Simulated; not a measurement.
Several starts with the same atoms were relaxed. SiCl2(CH3)2. Multiplicity 1 throughout.

The numbers are results of PBE/def2-TZVP, restricted as run, not measurements.

|  | start | first stationary point | final structure | point group | ΔE (kcal/mol) |
|---|---|---|---|---|---|
| A | square pyramidal with the centre at the apex | minimum | same bonds, tetrahedral | C2v | 0.0 |
| B | seesaw, trans Cl/Cl | minimum | same bonds, tetrahedral | C2v | 0.0 |
| C | tetrahedral | minimum | same bonds, tetrahedral | C2v | 0.0 |
| D | square planar, trans C/Cl, C/Cl | minimum | same bonds, tetrahedral | C2v | 0.0 |
| E | square pyramidal with the centre at the apex | minimum | same bonds, tetrahedral | C2v | 0.0 |
| F | square planar, trans C/Cl, C/Cl | minimum | same bonds, tetrahedral | C2v | 0.0 |
| G | trigonal monopyramidal, C at the apex | first-order saddle (Cs; tetrahedral; against the end: another conformation, C–Si–C–H torsions 0/60/120/180° against 60/180°) | same bonds, tetrahedral | C2v | 0.0 |

A symmetric start tends to keep its symmetry and may stop on a saddle point; such points were followed down their imaginary modes. ΔE is the electronic energy of the final structure above the lowest one found. Bonds are judged by distance (1.2 times the sum of covalent radii, 1.32 for bridging hydrogen, 1.5 where pieces are held stiffly; atoms across a flat four-ring of two O, N, S or halogen bridges, and doubly bridged s-block atoms, are not joined). An optimiser finds the nearest stationary point, so a lower structure may exist.
